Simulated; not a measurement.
Results of a calculation; reference values are marked as such.
All-electron atom: Cf2+ in [Hg] 5f10 6p5 6f1 (not the ground configuration). Code: a radial shooting solver on a logarithmic mesh with Libxc functionals. Model: scalar-relativistic Kohn-Sham, SCAN, spin-polarised, spherical densities, finite nucleus; open shells are filled with parallel spins first (spin-orbit coupling, left out, can overturn this in heavy ions); meta-GGA in the generalised Kohn-Sham scheme; Fermi nuclear charge, rms radius 5.84 fm (estimated from 0.836 A^(1/3) + 0.57 fm).

Local quantities along the radius. ELF = 1/(1 + alpha^2) is the electron localisation function; alpha = (tau - tau_W)/tau_unif compares the Pauli kinetic energy density with that of the uniform gas (summed over spins); s = |grad rho|/(2 (3 pi^2)^(1/3) rho^(4/3)) is the reduced gradient; 4 pi r^2 rho is in e/bohr. tau is taken from the large components.

r (bohr),ELF,alpha,s,4 pi r^2 rho
0.001391,0.999,0.02462,0.8233,45.57
0.001946,0.999,0.03213,0.7390,65.33
0.002723,0.998,0.04531,0.6901,89.48
0.00378,0.995,0.06988,0.6738,114.6
0.005289,0.985,0.1239,0.6884,135.8
0.007401,0.939,0.2556,0.7289,144.8
0.01027,0.747,0.5825,0.7589,138.2
0.01438,0.407,1.207,0.6588,126.6
0.02012,0.368,1.311,0.3857,135.3
0.02815,0.635,0.7583,0.2844,173.2
0.03908,0.744,0.5870,0.3886,196.5
0.05469,0.495,1.010,0.4727,169.5
0.07653,0.387,1.259,0.2471,160.1
0.1062,0.683,0.6807,0.2581,191.2
0.1487,0.507,0.9865,0.4460,149.9
0.208,0.395,1.237,0.1783,125.0
0.2911,0.716,0.6303,0.3070,136.9
0.4041,0.402,1.220,0.5489,71.89
0.5655,0.480,1.041,0.2564,48.58
0.7913,0.599,0.8189,0.4327,38.43
1.098,0.433,1.144,0.5161,20.66
1.537,0.508,0.9850,0.6760,10.38
2.151,0.322,1.451,1.324,3.178
3.01,0.016,7.750,2.649,0.4688
4.178,0.010,10.06,0.6677,0.1924
5.847,0.024,6.441,1.022,0.1998
8.182,0.012,9.001,2.730,0.08591
11.36,0.001,32.46,9.229,0.009034
15.89,0.000,439.3,53.14,0.0001297

On this mesh the ELF has minima near r = 0.017, 0.065, 0.18, 0.48, 1.1 bohr, which separate the shells, and maxima near 0.039 (0.74), 0.11 (0.68), 0.29 (0.72), 0.67 (0.64), 1.5 (0.51).

Time and hardware: the run behind this took 0.41 s of wall time on one thread of Arm Neoverse N1. The host was shared with other jobs.
